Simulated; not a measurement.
Molecule: GaF, net charge 0, triplet state. This is an excited state: the ground state of GaF is a closed-shell singlet. The values below are measured from the triplet, so they are not the ground state's electron affinity and do not show that the anion is bound relative to the singlet. 
Geometry from a B3LYP-D3(BJ)/def2-TZVP optimisation:
SMILES: [F][Ga]
```xyz
2

Ga     0.0000     0.0000    -0.4008
F      0.0000     0.0000     1.3806
```
Charge 0, spin multiplicity 3.

Property: vertical electron affinity (to the doublet state of charge -1; a negative value means that the extra electron is unbound and the number depends on the basis; each state is the SCF solution reached for its spin), in eV. Cores are frozen in MP2, double hybrids, RPA and coupled cluster. Open shells: UHF or UKS. Spin-orbit coupling is left out. The frozen core is the preceding noble-gas configuration, with the filled d and f shells of earlier blocks. No relativistic terms. Rows without aug- sets lack part of the diffuse shells that anions need, so they hang on the basis. CBS(X,Y): correlation extrapolated as X^-3; Hartree-Fock from the larger set.

```csv
level,program,vertical electron affinity (eV),minus last row
PBE/def2-TZVPD,unnamed code,3.56,-0.05
r2SCAN/def2-TZVPD,unnamed code,3.47,-0.14
B3LYP/def2-TZVPD,unnamed code,3.72,0.11
PBE0/def2-TZVPD,unnamed code,3.47,-0.14
CAM-B3LYP/def2-TZVPD,unnamed code,3.71,0.10
CCSD/def2-SVPD,unnamed code,3.09,-0.52
CCSD/def2-QZVPPD,unnamed code,3.37,-0.24
CCSD(T)/def2-SVPD,unnamed code,3.11,-0.50
CCSD(T)/def2-QZVPPD,unnamed code,3.40,-0.21
"CCSD(T)/CBS(aug-cc-pVTZ,aug-cc-pVQZ)",unnamed code,3.61,0.00
```
